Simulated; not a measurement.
A nudged elastic band was laid between two geometries of C₂H₇NSiZn (12 atoms, charge 0, multiplicity 1).

Theory: RKS PBE0-D4/def2-SVP.

- movable images: 5
- climbing image: yes
- spring: 5.0 eV/Å²
- optimiser: quadratic models (default)
- start path: through a guess of the saddle point
- force threshold: 0.05 eV/Å
- iteration limit: 60
- end points: relaxed

Initial state:

```xyz
12
Properties=species:S:1:pos:R:3
C -0.856 0.798 1.044
C -0.135 -0.157 0.420
N 0.722 -1.031 1.058
Si -0.387 -0.438 -1.428
Zn 1.922 2.119 -0.453
H -1.564 1.419 0.492
H -0.775 0.973 2.124
H 1.514 -1.369 0.524
H 0.959 -0.817 2.021
H 0.943 -0.691 -2.067
H -1.251 -1.634 -1.671
H -1.013 0.773 -2.030
```

Final state:

```xyz
12
Properties=species:S:1:pos:R:3
C -0.342 0.441 1.373
C 0.260 -0.594 0.466
N 1.081 -1.441 0.951
Si -0.243 -0.542 -1.377
Zn 0.519 3.605 -0.804
H -0.113 1.456 1.003
H -1.441 0.353 1.392
H 1.416 -2.085 0.226
H 0.055 0.322 2.391
H 0.438 -1.669 -2.083
H -1.726 -0.667 -1.526
H 0.173 0.765 -1.978
```

(1) Which bonds break or form, and what moves?

(2) What energy profile does the band end with?

(3) What is the geometry of the highest image?

Results:

(1) Bonds broken: N3–H9. Bonds formed: C1–H9.

(2) It converged. The highest image is number 4 of 0 to 6, 268.7 kJ/mol above the first end and 260.3 kJ/mol above the last; the last end lies 8.4 kJ/mol above the first. A structure lower than the last end lies on the path between it and the top, so the climb from that side starts below the end, which may itself be a saddle point or a shallow side well. Neighbouring images differ by up to 2.7 eV, so the band resolves the path poorly. A vibrational analysis at the climbing image gives one clearly imaginary mode, 1969i cm⁻¹, and a faint second one (24i cm⁻¹) that may be numerical noise or a soft torsion: probably a first-order saddle point. The orbitals stay closed-shell, which can raise the energy where a bond breaks towards radicals; this wasn't checked here.

| image | path coordinate (Å) | energy (kJ/mol) | N3–H9 (Å) | C1–H9 (Å) |
| --- | --- | --- | --- | --- |
| 0 | 0.00 | 0.0 | 1.01 | 2.62 |
| 1 | 2.33 | 6.8 | 1.01 | 2.62 |
| 2 | 4.66 | 7.4 | 1.01 | 2.62 |
| 3 | 6.99 | 14.2 | 1.01 | 2.63 |
| 4 | 9.32 | 268.7 | 1.29 | 1.53 |
| 5 | 13.22 | 8.0 | 2.49 | 1.10 |
| 6 | 17.11 | 8.4 | 2.50 | 1.10 |

(3) 
```xyz
12
Properties=species:S:1:pos:R:3:forces:R:3
C 0.334 0.432 1.704 -0.05 -0.03 -0.04
C 0.158 -0.479 0.604 0.03 0.02 0.04
N -0.108 -1.646 1.152 0.00 0.04 -0.01
Si 0.275 -0.094 -1.248 -0.02 0.01 0.01
Zn -1.393 3.007 -3.627 0.00 0.00 0.00
H 1.025 1.283 1.645 0.01 -0.01 -0.01
H -0.641 0.708 2.133 0.02 0.02 0.01
H -0.638 -2.360 0.636 0.00 -0.01 -0.01
H 0.121 -0.986 2.234 0.00 -0.02 0.01
H 1.621 0.496 -1.500 0.00 0.00 0.00
H 0.093 -1.323 -2.079 0.02 0.00 0.00
H -0.771 0.908 -1.619 0.00 -0.01 -0.01
```

Run time: 9.9 min on 2 threads of AMD EPYC 7B13 (Zen 3), on a shared host, peak memory 0.35 GiB.
